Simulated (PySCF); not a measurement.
Ionisation energy along the 12-electron series

Calculated with PySCF 2.14 and a two-component X2C-1e Hamiltonian (Gaussian nucleus, no Breit or QED terms), each ion in its own even-tempered basis scaled to its charge; GMP2 freezes 1s2 and drops the highest virtual spinors. Values in eV. NIST values: (m) measured, (s) semi-empirical, (t) theoretical.

```csv
ion,configuration,GHF (spin-free),GMP2 (spin-free),GHF (screened spin-orbit),GMP2 (screened spin-orbit),NIST
Np⁸¹⁺,[Ne] 3s2,12336.6,12339.6,12333.8,12337.8,12320 ± 160 (t)
Pu⁸²⁺,[Ne] 3s2,12676.4,12679.5,12673.4,12677.5,12660 ± 170 (t)
Am⁸³⁺,[Ne] 3s2,13023.3,13026.3,13020.1,13024.1,13000 ± 190 (t)
```

Between Z = 93 and Z = 95 the GMP2 (screened spin-orbit) value grows as Z to the power 2.54.
